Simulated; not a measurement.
A search over several starts for the lowest SCF solution of the cluster Cr₂C₂⁻ at the given spin, in a small basis.

```yaml
crystal:
  periodic: [false, false, false]
  atoms:
    - {symbol: Cr, position_ang: [0.697483, -1.028531, -0.061608]}
    - {symbol: Cr, position_ang: [0.022617, -0.166931, 1.232792]}
    - {symbol: C, position_ang: [-0.637624, 0.095311, -0.927759]}
    - {symbol: C, position_ang: [-0.082477, 1.100151, -0.243425]}
basis:
  gaussian: {orbitals: def2-SVP}
total_charge: -1
magnetization: {spin_polarized: true, initial_magnetization: 1}
hamiltonian: {xc: pbe0, dispersion: d4}
output: {orbitals: {seedname: orbitals}}
```

```sh
$ dft run in.yaml --threads 4 --pin off --events-out ev --progress --plain --max-ram 3916MiB
```

Shortened log:

```
Functional definition: PBE0
1003 factors; integrals over basis functions are off by at most 1.2e-3 eV
mean field evaluation 1: about -58879.6579 eV, gradient 3.2e1 eV
mean field evaluation 2: about -58829.5183 eV, gradient 9.9e1 eV
mean field evaluation 4: about -58885.2997 eV, gradient 6.6e0 eV
mean field evaluation 8: about -58885.9465 eV, gradient 1.3e0 eV
mean field evaluation 16: about -58886.3945 eV, gradient 1.5e-1 eV
mean field evaluation 32: about -58886.3990 eV, gradient 2.0e-3 eV
mean field evaluation 64: about -58837.4973 eV, gradient 1.4e2 eV
mean field evaluation 96: about -58829.2242 eV, gradient 1.4e2 eV
mean field evaluation 128: about -58885.9897 eV, gradient 1.9e1 eV
mean field evaluation 160: about -58870.9712 eV, gradient 2.3e1 eV
mean field evaluation 192: about -58887.8056 eV, gradient 1.2e-3 eV
mean field evaluation 224: about -58885.9855 eV, gradient 3.7e-3 eV
mean field evaluation 256: about -58874.1650 eV, gradient 1.4e1 eV
mean field -58887.80562498 eV, -2164.0869411296 hartree, gradient 2.7e-5 eV, S^2 3.392598; 13 other end points of the search recorded, 0 dependent functions left out
reference -58887.80565573 eV, -2164.0869422599 hartree; 31, 30 occupied and 59, 60 virtual orbitals, 1003 factors
Total energy: -58887.94669179 eV, -2164.0921252394 hartree
```

Hardware: 4 threads of AMD EPYC 9R45 on a shared host. Wall time 9.5 s.

Other converged states that the search met: 1.41 eV higher (⟨S²⟩ = 1.95), 1.82 eV higher (⟨S²⟩ = 2.14).

The charge -1 doublet is spin-contaminated (final ⟨S²⟩ up to 3.39, 0.75 for a pure state). The highest occupied level of the charge -1 doublet lies above zero (up to 0.68 eV). It is a level of α spin, whose loss leaves a singlet; that state wasn't run at this geometry and level. The electron is either unbound and held by the finite basis, or the level is raised by self-interaction error. The structure comes from a short search, and lower isomers may exist.
